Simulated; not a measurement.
**A rate constant, worked out**

An elementary step of C2H5I, closed shell (C₂H₅I (CCI) → C₂H₄ (C=C) + HI; I–C, C–H broken or loosened, I–H formed or tightened). The start structure is the reactant molecule, and the electronic barrier above it is 2.613 eV by CCSD(T) at an estimated basis limit (MP2 extrapolated from triple and quadruple zeta, plus CCSD(T) − MP2 in triple zeta). Basis: def2-TZVPP and def2-QZVPP; cores frozen in the correlated methods. Filled d shells of the heavier atoms are correlated. Core potentials replace the inner electrons of the atoms past krypton. The def2 sets are not built for correlating such inner shells, so the correlated values are less sure here. Extrapolation: Hartree–Fock as exp(−7.88 √X), correlation as X^−2.97. Harmonic wavenumbers at PBE0-D4/def2-TZVP, in cm⁻¹:

Start: 258, 258, 525, 748, 978, 997, 1082, 1238, 1258, 1405, 1473, 1477, 1489, 3044, 3110, 3124, 3141, 3182.

Saddle: 1377i, 217, 252, 301, 647, 822, 1007, 1047, 1192, 1234, 1247, 1370, 1460, 1590, 3139, 3183, 3233, 3287.

Problem. Work out the transition-state-theory rate constant at 400 K from these numbers alone (harmonic vibrations; rotation, path degeneracy and anharmonicity left out), and the Wigner tunnelling factor. Use 1 cm⁻¹ = 1.2398 × 10⁻⁴ eV and k_B = 8.617 × 10⁻⁵ eV/K.

Solution. Zero-point energies, half the sums: start 28787/2 cm⁻¹ = 1.7846 eV; saddle, real modes only, 25228/2 cm⁻¹ = 1.5639 eV.
Barrier with zero-point energy: 2.613 + 1.5639 − 1.7846 = 2.3923 eV.
k_BT = 0.03447 eV, so the barrier is 69.40 k_BT.
Vibrational partition functions from the zero-point level, ln q = −Σ ln(1 − exp(−hν/k_BT)): start 1.363, saddle 1.803.
k = (k_BT/h) exp(ln q‡ − ln q) exp(−E0/k_BT), with log₁₀(k_BT/h in s⁻¹) = 12.92: log₁₀ k = 12.92 + (0.440 − 69.40)/2.3026 = -17.03, so k ≈ 9 × 10^(-18) s⁻¹.
Wigner factor: 1 + (hν‡/k_BT)²/24 = 1 + (4.95)²/24 = 2.02, too large for this simple formula to be trusted. A change of 1 kcal/mol (0.043 eV) in the barrier would change k by a factor of 3.5 at this temperature.

T1 diagnostic: at most 0.031. The T1 diagnostic is large here, which may signal multireference character or strong orbital relaxation, so CCSD(T) is less sure.

For scale, one of the runs: CCSD(T)/def2-TZVPP, 182 basis functions (an equivalent command: `dft run in.yaml --threads 4`). The run took 52 s on 4 CPU threads (shared host), with 2.1 GiB of host memory at its peak.
